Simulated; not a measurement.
A set of 12 reactions (atomization), with CCSD(T)/CBS values in kJ/mol:

```json
{"reaction": "`[NH][GeH2][OH]`• → Ge• + 4 H• + N• + O•", "ΔE": "2061.5"}
{"reaction": "`O[SiH2][AsH2]` → As• + 5 H• + O• + Si•", "ΔE": "2417.8"}
{"reaction": "`FB1NC1F` → B• + C• + 2 F• + 2 H• + N•", "ΔE": "2873.7"}
{"reaction": "`FC1=NCS1` → 2 C• + F• + 2 H• + N• + S•", "ΔE": "2772.3"}
{"reaction": "`C=C1C=C1` → 4 C• + 4 H•", "ΔE": "3459.5"}
{"reaction": "`C[O][In]([F])[Cl]` → C• + Cl• + F• + 3 H• + In• + O•", "ΔE": "2700.6"}
{"reaction": "`CC1(I)BC1` → B• + 3 C• + 6 H• + I•", "ΔE": "4104.6"}
{"reaction": "`C=C=C(F)Cl` → 3 C• + Cl• + F• + 2 H•", "ΔE": "2849.0"}
{"reaction": "`[AlH2]/[CH]=C1/C[SiH2]1` → Al• + 3 C• + 7 H• + Si•", "ΔE": "4229.8"}
{"reaction": "`F[CH2][Zn][F]` → C• + 2 F• + 2 H• + Zn (atom)", "ΔE": "1898.4"}
{"reaction": "`C[SiH](F)N[SiH](O)O` → C• + F• + 8 H• + N• + 2 O• + 2 Si•", "ΔE": "5886.3"}
{"reaction": "`CBS[SiH3]` → B• + C• + 7 H• + S• + Si•", "ΔE": "3781.9"}
```

Isolated molecules relaxed with PBE0-D4/def2-TZVP; ΔE leaves out vibrations. CCSD(T)/CBS is the MP2 limit (def2-TZVPP, def2-QZVPP) plus CCSD(T) − MP2 in def2-TZVPP, frozen cores. This one scheme is used for every species, atoms too. DFT in def2-TZVPP. B3LYP here is the variant with VWN-RPA as its local correlation; programs differ in this. No spin–orbit coupling; open shells (•) take unrestricted orbitals. Spin–orbit coupling would lower the free atoms: a little for Al, B, C, Cl, F, O, S, Si; clearly for Ge; strongly for I, In. Elements past krypton have def2 core potentials. For As, Ge, I, In outer-core shells are correlated without core-valence functions, so the limit isn't a true one: a few kJ/mol of doubt a bond, and 10 to 20 or more in all where bonds break to atoms. Scalar relativity is left out up to krypton. One conformer a species, not always the lowest. Close contacts that the SMILES don't draw, and that count in the energies: B···I 2.58 Å in `CC1(I)BC1`.

(1) Give the mean, mean absolute and largest difference (level minus CCSD(T)/CBS, kJ/mol) for: PBE-D4, PBE0-D4, B3LYP-D4, ωB97X-V, ωB97M-V, r2SCAN, HF/def2-TZVPP, MP2/def2-TZVPP, CCSD/def2-TZVPP, CCSD(T)/def2-TZVPP, MP2/def2-QZVPP, SCS-MP2/def2-QZVPP, HF/CBS(def2), CCSD/CBS(def2). (Best estimate.)

The largest T1 diagnostic in the set is 0.018, for Al• (customary mark 0.045).

CCSD(T)/CBS is a level of theory with its own doubt, and the functionals carry their triple-zeta basis error, so these figures describe this set and don't rank the functionals.

Answers

(1) Computed: 
```json
{"level": "PBE-D4", "mean": "85.1", "mean absolute": "86.9", "largest": "181.5"}
{"level": "PBE0-D4", "mean": "10.6", "mean absolute": "46.6", "largest": "-84.0"}
{"level": "B3LYP-D4", "mean": "-4.6", "mean absolute": "19.5", "largest": "-57.5"}
{"level": "ωB97X-V", "mean": "13.4", "mean absolute": "15.9", "largest": "32.5"}
{"level": "ωB97M-V", "mean": "11.1", "mean absolute": "19.3", "largest": "38.3"}
{"level": "r2SCAN", "mean": "13.4", "mean absolute": "25.8", "largest": "42.6"}
{"level": "HF/def2-TZVPP", "mean": "-937.3", "mean absolute": "937.3", "largest": "-1635.1"}
{"level": "MP2/def2-TZVPP", "mean": "-19.5", "mean absolute": "35.0", "largest": "-77.5"}
{"level": "CCSD/def2-TZVPP", "mean": "-149.6", "mean absolute": "149.6", "largest": "-258.5"}
{"level": "CCSD(T)/def2-TZVPP", "mean": "-92.5", "mean absolute": "92.5", "largest": "-178.3"}
{"level": "MP2/def2-QZVPP", "mean": "35.7", "mean absolute": "46.3", "largest": "85.7"}
{"level": "SCS-MP2/def2-QZVPP", "mean": "13.8", "mean absolute": "15.4", "largest": "36.2"}
{"level": "HF/CBS(def2)", "mean": "-930.1", "mean absolute": "930.1", "largest": "-1617.0"}
{"level": "CCSD/CBS(def2)", "mean": "-57.1", "mean absolute": "57.1", "largest": "-80.4"}
```

Wall-clock times of runs on species here (6 to 15 atoms): PBE-D4/def2-TZVPP single point (12 runs), 1.8 to 4 s each on 2 to 4 threads, plus one NVIDIA H100 GPU for one of the runs; B3LYP-D4/def2-TZVPP single point (12 runs), 2.5 to 7.5 s each on 2 to 4 threads, plus one NVIDIA H100 GPU for one of the runs; B97M-V/def2-TZVPP single point (9 runs), 6.5 to 13 s each on 2 to 4 threads; wB97M-V/def2-TZVPP single point (12 runs), 7 to 18 s each on 2 to 4 threads, plus one NVIDIA H100 GPU for one of the runs; PBE0-D4/def2-TZVP relaxation (12 runs), 16 to 43 s each on 2 to 4 threads, plus one NVIDIA H100 GPU for one of the runs; PBE0-D4/def2-TZVP vibrational analysis (9 runs), 53 s to 3.4 min each on 2 to 4 threads. They ran on various AMD EPYC, Arm Neoverse and Intel Xeon processors. The hosts and some GPUs were shared, so the times are rough. The program was a development build.
